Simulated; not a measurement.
Cost and result for the atomization energy of `[CH3][GeH]([F])[CH2]F` (11 atoms, 10 bonds).

Cartesian coordinates in Å:
```
C 0.472 -0.538 1.496
Ge -0.590 -0.446 -0.117
F -2.151 0.196 0.342
C 0.143 0.822 -1.434
F 0.781 1.870 -0.789
H 1.438 -1.002 1.288
H 0.640 0.470 1.875
H -0.049 -1.126 2.252
H -0.892 -1.805 -0.776
H -0.662 1.231 -2.051
H 0.868 0.328 -2.088
```

Total charge 0; spin multiplicity 1. Correlated methods include outer-core shells of Ge, which these sets cover unevenly. Scalar relativity is left out up to krypton. All single points use the PBE0-D4/def2-TZVP geometry. It is one conformer, not always the lowest. Program: an electronic-structure code. All runs use 4 threads of an Arm Neoverse V1 on a shared host. Times are those of one run each, without the atoms' runs, and a repeat can differ threefold. Electronic energies, without spin–orbit coupling; frozen cores. CCSD(T)/CBS adds CCSD(T) − MP2 in def2-TZVPP to the MP2 limit, and its time is that of the two runs behind it. T1 = 0.011. With those shells the extrapolation isn't a true limit. B3LYP takes the VWN-RPA correlation (the form of Gaussian; ORCA's B3LYP/G).

CCSD(T)/CBS is a level of theory with its own doubt, some kJ/mol a heavy atom from the limit and from the frozen cores, so smaller differences don't rank the functionals.

| level | functions | wall time |
| --- | --- | --- |
| PBE-D4/def2-TZVPP (with forces) | 256 | 3.2 s |
| PBE0-D4/def2-TZVPP | 256 | 4.2 s |
| r2SCAN-D4/def2-TZVPP (with forces) | 256 | 6.5 s |
| B3LYP-D4/def2-TZVPP (with forces) | 256 | 6.5 s |
| B2PLYP/def2-TZVPP | 256 | 7.5 s |
| ωB97X-V/def2-TZVPP | 256 | 10 s |
| ωB97M-V/def2-TZVPP (with forces) | 256 | 15 s |
| MP2/def2-QZVPP | 497 | 40 s |
| CCSD(T)/def2-TZVPP | 256 | 6.8 min |
| CCSD(T)/CBS(def2) | – | 7.5 min |

**Question.** What atomization energy does each give, and how far from CCSD(T)/CBS? (Estimate.)

**Answer.** The program gave:
```csv
level,atomization (kcal/mol),difference from CCSD(T)/CBS,per bond
PBE-D4/def2-TZVPP (with forces),957.7,12.4,1.2
PBE0-D4/def2-TZVPP,940.3,-5.0,-0.5
r2SCAN-D4/def2-TZVPP (with forces),945.0,-0.3,0.0
B3LYP-D4/def2-TZVPP (with forces),938.8,-6.5,-0.6
B2PLYP/def2-TZVPP,932.6,-12.7,-1.3
ωB97X-V/def2-TZVPP,946.3,1.0,0.1
ωB97M-V/def2-TZVPP (with forces),941.8,-3.5,-0.3
MP2/def2-QZVPP,951.6,6.3,0.6
CCSD(T)/def2-TZVPP,924.9,-20.4,-2.0
CCSD(T)/CBS(def2),945.3,0.0,0.0
```

The D4 term adds +7.2 kcal/mol with B3LYP and +3.8 kcal/mol with PBE0; it sums over pairs of atoms, weighted by their polarisabilities, and B3LYP, whose exchange is more repulsive, gets the larger term. In def2-TZVPP, CCSD(T) changes the Hartree–Fock value by +233.6 kcal/mol (the triples alone add +12.9 kcal/mol) and MP2 changes it by +248.3 kcal/mol; breaking electron pairs costs correlation energy, which Hartree–Fock lacks. From PBE to PBE0 (25 % exact exchange), in def2-TZVPP and without D4, the atomization energy moves by −16.8 kcal/mol: exact exchange takes away binding that semilocal exchange gives to molecules.

For some Ge, Se and Sn compounds the MP2-based and the directly extrapolated limit differ by 10 to 25 kJ/mol.
